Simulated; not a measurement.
These are the eigenvalues of the occupied orbitals of an atom or ion with whole-number occupations (eV). All-electron calculation, Dirac Kohn-Sham, BLYP, spin-unpolarised, spherical densities, finite nucleus; Fermi nuclear charge, rms radius of each element as measured or else 0.836 A^(1/3) + 0.57 fm. Program: a radial shooting solver on a logarithmic mesh with Libxc functionals.

orbital  eigenvalue
1s1/2     -200930.8
2s1/2     -41184.97
2p1/2     -40235.44
2p3/2     -28219.74
3s1/2     -11078.44
3p1/2     -10590.74
3p3/2     -7677.060
3d3/2     -6890.515
3d5/2     -6404.572
4s1/2     -3190.296
4p1/2     -2946.311
4p3/2     -2111.489
4d3/2     -1727.453
4d5/2     -1595.400
4f5/2     -1092.068
4f7/2     -1052.991
5s1/2     -840.5422
5p1/2     -729.6418
5p3/2     -487.4884
5d3/2     -324.8312
5d5/2     -291.0004
6s1/2     -157.8369
6p1/2     -116.7170
5f5/2      -98.1136
5f7/2      -90.7409
6p3/2      -64.1282
6d3/2      -16.8777
7s1/2      -13.0503
6d5/2      -12.6124
7p1/2       -4.8528

Which element is it, and in what charge state? The configuration may be excited. Open shells, if any, fill j = l - 1/2 first.

Answer. Z = 114, flerovium, charge 0: Fl in [Rn] 5f14 6d10 7s2 7p2. The list shows which subshells hold electrons but not how many an open one holds; the 1s level, -7384.1 hartree, gives Z - s = 121.5 by -(Z - s)^2/2, which with screening and relativity narrows Z to a few neighbours, and the depths of the outer levels then fix element, charge and occupations together.

The run behind this took 0.32 s of wall time on one thread (processor not recorded).
